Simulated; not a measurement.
C₁₂H₁₄Mn, that is [Mn(C5H4Me)2]+ with one electron more. Charge 0, multiplicity 4. Geometry PBE-D4/def2-SVP, that of the charge +1 triplet; atoms count from 1.

```csv
atom,x (Å),y (Å),z (Å)
Mn1,0.001,0.002,0.002
C2,0.845,1.044,-1.755
C3,2.252,1.033,-2.255
C4,-0.201,0.131,-2.125
C5,-1.413,0.508,-1.445
C6,-1.111,1.652,-0.620
C7,0.284,1.963,-0.804
H8,2.961,1.456,-1.519
H9,2.310,1.667,-3.167
H10,2.585,0.018,-2.543
H11,-0.087,-0.721,-2.809
H12,-2.391,0.019,-1.547
H13,-1.816,2.196,0.022
H14,0.834,2.767,-0.296
C15,-0.846,-1.046,1.753
C16,-2.255,-1.042,2.247
C17,-0.276,-1.962,0.804
C18,1.118,-1.645,0.627
C19,1.411,-0.500,1.453
C20,0.194,-0.129,2.128
H21,-2.589,-0.031,2.549
H22,-2.318,-1.691,3.148
H23,-2.961,-1.452,1.500
H24,-0.821,-2.767,0.292
H25,1.828,-2.185,-0.013
H26,2.387,-0.008,1.560
H27,0.074,0.721,2.813
```

Single mean-field runs in def2-TZVP are fitted with def2-universal-jkfit. At PBE0-D4/def2-TZVP a doublet of charge 0 lies 0.87 eV below the quartet at the same geometry.

**Question.** Estimate the Mulliken populations from the PBE0/def2-TZVP orbitals of the program.

**Answer.** 
| atom | charge (e) | spin (α − β) | d electrons |
| --- | --- | --- | --- |
| Mn1 | 0.52 | 3.02 | 5.60 |
| C2 | 0.18 | 0.07 | – |
| C3 | -0.47 | 0.00 | – |
| C4 | -0.22 | -0.01 | – |
| C5 | -0.20 | -0.06 | – |
| C6 | -0.23 | 0.04 | – |
| C7 | -0.21 | -0.07 | – |
| H8 | 0.13 | 0.00 | – |
| H9 | 0.14 | 0.01 | – |
| H10 | 0.13 | 0.00 | – |
| H11 | 0.12 | 0.00 | – |
| H12 | 0.12 | 0.01 | – |
| H13 | 0.12 | 0.00 | – |
| H14 | 0.12 | 0.01 | – |
| C15 | 0.18 | 0.07 | – |
| C16 | -0.47 | 0.00 | – |
| C17 | -0.21 | -0.07 | – |
| C18 | -0.23 | 0.04 | – |
| C19 | -0.20 | -0.06 | – |
| C20 | -0.22 | -0.01 | – |
| H21 | 0.13 | 0.00 | – |
| H22 | 0.14 | 0.01 | – |
| H23 | 0.13 | 0.00 | – |
| H24 | 0.12 | 0.01 | – |
| H25 | 0.12 | 0.00 | – |
| H26 | 0.12 | 0.01 | – |
| H27 | 0.12 | 0.00 | – |
Mulliken values depend strongly on the basis.

**Question.** Where does the spin sit?

**Answer.** Summed by element: Mn 3.02, C -0.08, H 0.06, of 3 unpaired in all. Largest on single atoms: Mn1 3.02, C7 -0.07, C2 0.07.

**Question.** And the Mayer bond orders between heavy atoms (over 0.3)?

**Answer.** Mn1–C4 0.33 (2.14 Å); Mn1–C5 0.42 (2.09 Å); Mn1–C6 0.33 (2.08 Å); Mn1–C7 0.41 (2.14 Å); Mn1–C17 0.41 (2.14 Å); Mn1–C18 0.33 (2.09 Å); Mn1–C19 0.42 (2.09 Å); Mn1–C20 0.33 (2.14 Å); C2–C3 0.92 (1.49 Å); C2–C4 1.32 (1.44 Å); C2–C7 1.19 (1.44 Å); C4–C5 1.19 (1.44 Å); C5–C6 1.30 (1.44 Å); C6–C7 1.26 (1.44 Å); C15–C16 0.92 (1.49 Å); C15–C17 1.19 (1.44 Å); C15–C20 1.32 (1.44 Å); C17–C18 1.26 (1.44 Å); C18–C19 1.30 (1.44 Å); C19–C20 1.19 (1.44 Å).
